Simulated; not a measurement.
All-electron atom: the iodine ion I4+ in [Kr] 4d10 5s1.5 5p1 6p0.5 (fractional occupations, a model configuration).

Calculated with a radial shooting solver on a logarithmic mesh with Libxc functionals: Dirac Kohn-Sham, AM05, spin-unpolarised, spherical densities, point nucleus; open shells fill j = l - 1/2 first.

Energy parts (hartree):
part                        energy
total                  -7109.15952
kinetic                 7534.41237
electron-nucleus      -17196.92610
Hartree                 2727.81339
exchange-correlation    -174.45919

Orbitals (lengths in bohr, moments of r in powers of bohr; r(max) is where P^2 peaks):
orbital,occ.,eigenvalue (hartree),r(max),<r^4>,<r>
1s1/2,2,-1211.859,0.01755,2.649e-06,0.02724
2s1/2,2,-188.7375,0.09933,0.0004503,0.1168
2p1/2,2,-177.2449,0.07615,0.0002873,0.09851
2p3/2,4,-166.2837,0.08095,0.0003448,0.1042
3s1/2,2,-39.51462,0.2861,0.01941,0.3141
3p1/2,2,-34.76067,0.2724,0.01849,0.3042
3p3/2,4,-32.69760,0.2832,0.02129,0.3158
3d3/2,4,-24.30648,0.2298,0.01732,0.2865
3d5/2,6,-23.87215,0.2328,0.01810,0.2902
4s1/2,2,-8.39591,0.6805,0.5613,0.7393
4p1/2,2,-6.73395,0.6981,0.6977,0.7712
4p3/2,4,-6.32798,0.7226,0.8044,0.7993
4d3/2,4,-3.64745,0.7718,1.522,0.9043
4d5/2,6,-3.58305,0.7804,1.595,0.9150
5s1/2,1.5,-2.20091,1.617,17.31,1.764
5p1/2,1,-1.76132,1.778,26.93,1.959
5p3/2,0,-1.69836,1.837,30.36,2.021
5d3/2,0,-1.08379,2.339,88.94,2.620
5d5/2,0,-1.07568,2.361,91.70,2.641
6s1/2,0,-0.95436,3.506,282.9,3.607
6p1/2,0.5,-0.81103,3.917,429.9,4.002
6p3/2,0,-0.79290,4.007,466.6,4.087
7p1/2,0,-0.46112,6.892,3281,6.675

The highest occupied level is 6p1/2 at -22.069 eV. The configuration is held as typed, so some empty levels lie below it. The density falls to 0.001 e/bohr^3 at r = 4.06 bohr. Summed over all electrons, <r^2> = 35.59 bohr^2, which gives a Langevin (diamagnetic) susceptibility term of -28.2 x 10^-6 cm^3/mol.

The calculation behind this took 0.16 s of wall time on one thread of Arm Neoverse V2. The host was shared with other jobs, which can slow a run.
